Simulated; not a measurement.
The numbers below are computed, except where a source is named.
These are the eigenvalues of the occupied orbitals of an atom or ion with whole-number occupations (eV). Code: a radial shooting solver on a logarithmic mesh with Libxc functionals. Model: scalar-relativistic Kohn-Sham, PBE, spin-polarised, spherical densities, finite nucleus; Fermi nuclear charge, rms radius of each element as measured or else 0.836 A^(1/3) + 0.57 fm.

orbital  eigenvalue
1s up     -110552.4
1s down   -110551.5
2s up     -21018.86
2s down   -21018.39
2p up     -17706.84
2p down   -17706.11
3s up     -5728.366
3s down   -5727.795
3p up     -4802.423
3p down   -4801.785
3d up     -3970.964
3d down   -3970.341
4s up     -1886.696
4s down   -1885.636
4p up     -1581.601
4p down   -1580.441
4d up     -1265.170
4d down   -1263.820
4f up     -927.1986
4f down   -925.7111
5s up     -837.7560
5s down   -830.9793
5p up     -731.2120

Which element is it, and in what charge state? The configuration may be excited. Open shells, if any, are filled with parallel spins first.

Answer. Z = 90, thorium, charge +25: Th25+ in [Kr] 4d10 4f14 5s2 5p3. The list shows which subshells hold electrons but not how many an open one holds; the 1s level, -4062.7 hartree, gives Z - s = 90.1 by -(Z - s)^2/2, which with screening and relativity narrows Z to a few neighbours, and the depths of the outer levels then fix element, charge and occupations together.

Cost: the run behind this took 0.26 s on one thread (processor not recorded).
